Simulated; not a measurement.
Species: Bk2+. Configuration: [Rn] 5f9.

All-electron calculation, Dirac Kohn-Sham, PBE, spin-unpolarised, spherical densities, finite nucleus; open shells are shared between the two j in proportion to 2j + 1; Fermi nuclear charge, rms radius 5.82 fm (estimated from 0.836 A^(1/3) + 0.57 fm). Program: a radial shooting solver on a logarithmic mesh with Libxc functionals.

Energy parts (hartree):
| part | energy |
|---|---|
| total | -32198.3949 |
| kinetic | 40597.8639 |
| electron-nucleus | -84142.3783 |
| Hartree | 11874.5441 |
| exchange-correlation | -528.4245 |

Orbitals (lengths in bohr, moments of r in powers of bohr; r(max) is where P^2 peaks):
[
 {"orbital": "1s1/2", "occ.": "2", "eigenvalue (hartree)": "-4840.358", "<r^4>": "1.474e-07", "r(max)": "0.007362", "small-component weight": "1.44e-01"},
 {"orbital": "2s1/2", "occ.": "2", "eigenvalue (hartree)": "-923.0678", "<r^4>": "0.00001943", "r(max)": "0.04472", "small-component weight": "3.44e-02"},
 {"orbital": "2p1/2", "occ.": "2", "eigenvalue (hartree)": "-892.9487", "<r^4>": "0.00001089", "r(max)": "0.03138", "small-component weight": "3.46e-02"},
 {"orbital": "2p3/2", "occ.": "4", "eigenvalue (hartree)": "-709.3453", "<r^4>": "0.00002260", "r(max)": "0.04098", "small-component weight": "2.86e-02"},
 {"orbital": "3s1/2", "occ.": "2", "eigenvalue (hartree)": "-237.2773", "<r^4>": "0.0006894", "r(max)": "0.1266", "small-component weight": "1.19e-02"},
 {"orbital": "3p1/2", "occ.": "2", "eigenvalue (hartree)": "-223.2601", "<r^4>": "0.0005773", "r(max)": "0.1167", "small-component weight": "1.19e-02"},
 {"orbital": "3p3/2", "occ.": "4", "eigenvalue (hartree)": "-180.3702", "<r^4>": "0.0009810", "r(max)": "0.1356", "small-component weight": "1.01e-02"},
 {"orbital": "3d3/2", "occ.": "4", "eigenvalue (hartree)": "-158.1315", "<r^4>": "0.0006120", "r(max)": "0.1038", "small-component weight": "9.99e-03"},
 {"orbital": "3d5/2", "occ.": "6", "eigenvalue (hartree)": "-149.7028", "<r^4>": "0.0007097", "r(max)": "0.1088", "small-component weight": "9.56e-03"},
 {"orbital": "4s1/2", "occ.": "2", "eigenvalue (hartree)": "-62.63390", "<r^4>": "0.01362", "r(max)": "0.2809", "small-component weight": "4.41e-03"},
 {"orbital": "4p1/2", "occ.": "2", "eigenvalue (hartree)": "-56.15652", "<r^4>": "0.01364", "r(max)": "0.2762", "small-component weight": "4.31e-03"},
 {"orbital": "4p3/2", "occ.": "4", "eigenvalue (hartree)": "-44.67843", "<r^4>": "0.02190", "r(max)": "0.3123", "small-component weight": "3.62e-03"},
 {"orbital": "4d3/2", "occ.": "4", "eigenvalue (hartree)": "-34.37891", "<r^4>": "0.02226", "r(max)": "0.2993", "small-component weight": "3.41e-03"},
 {"orbital": "4d5/2", "occ.": "6", "eigenvalue (hartree)": "-32.30830", "<r^4>": "0.02528", "r(max)": "0.3094", "small-component weight": "3.25e-03"},
 {"orbital": "4f5/2", "occ.": "6", "eigenvalue (hartree)": "-18.74280", "<r^4>": "0.02461", "r(max)": "0.2599", "small-component weight": "2.91e-03"},
 {"orbital": "4f7/2", "occ.": "8", "eigenvalue (hartree)": "-18.17947", "<r^4>": "0.02614", "r(max)": "0.2643", "small-component weight": "2.84e-03"},
 {"orbital": "5s1/2", "occ.": "2", "eigenvalue (hartree)": "-14.57609", "<r^4>": "0.2299", "r(max)": "0.5756", "small-component weight": "1.49e-03"},
 {"orbital": "5p1/2", "occ.": "2", "eigenvalue (hartree)": "-11.95101", "<r^4>": "0.2688", "r(max)": "0.5888", "small-component weight": "1.39e-03"},
 {"orbital": "5p3/2", "occ.": "4", "eigenvalue (hartree)": "-9.06615", "<r^4>": "0.4372", "r(max)": "0.6617", "small-component weight": "1.14e-03"},
 {"orbital": "5d3/2", "occ.": "4", "eigenvalue (hartree)": "-5.20982", "<r^4>": "0.6989", "r(max)": "0.7052", "small-component weight": "9.31e-04"},
 {"orbital": "5d5/2", "occ.": "6", "eigenvalue (hartree)": "-4.78051", "<r^4>": "0.8080", "r(max)": "0.7284", "small-component weight": "8.75e-04"},
 {"orbital": "6s1/2", "occ.": "2", "eigenvalue (hartree)": "-2.50116", "<r^4>": "5.697", "r(max)": "1.216", "small-component weight": "3.57e-04"},
 {"orbital": "6p1/2", "occ.": "2", "eigenvalue (hartree)": "-1.73281", "<r^4>": "9.281", "r(max)": "1.321", "small-component weight": "2.84e-04"},
 {"orbital": "6p3/2", "occ.": "4", "eigenvalue (hartree)": "-1.28522", "<r^4>": "17.93", "r(max)": "1.532", "small-component weight": "2.03e-04"},
 {"orbital": "5f5/2", "occ.": "3.85714", "eigenvalue (hartree)": "-0.67151", "<r^4>": "7.328", "r(max)": "0.8894", "small-component weight": "4.31e-04"},
 {"orbital": "5f7/2", "occ.": "5.14286", "eigenvalue (hartree)": "-0.61752", "<r^4>": "8.802", "r(max)": "0.9083", "small-component weight": "4.08e-04"}
]

The highest occupied level is 5f7/2 at -16.804 eV. For comparison, the ionisation energy in NIST's Atomic Spectra Database is 21.6 eV (semi-empirical). In exact Kohn-Sham theory the highest level is minus the ionisation energy, but local and semilocal functionals leave it too shallow, through self-interaction and a potential that decays too fast; potentials with the right tail come closer.

Beside tabulated values, note that spin-unpolarised runs miss the spin-polarisation part of the exchange energy of open shells.

Timing: the run behind this needed 0.22 s of wall time on one thread (processor not recorded).
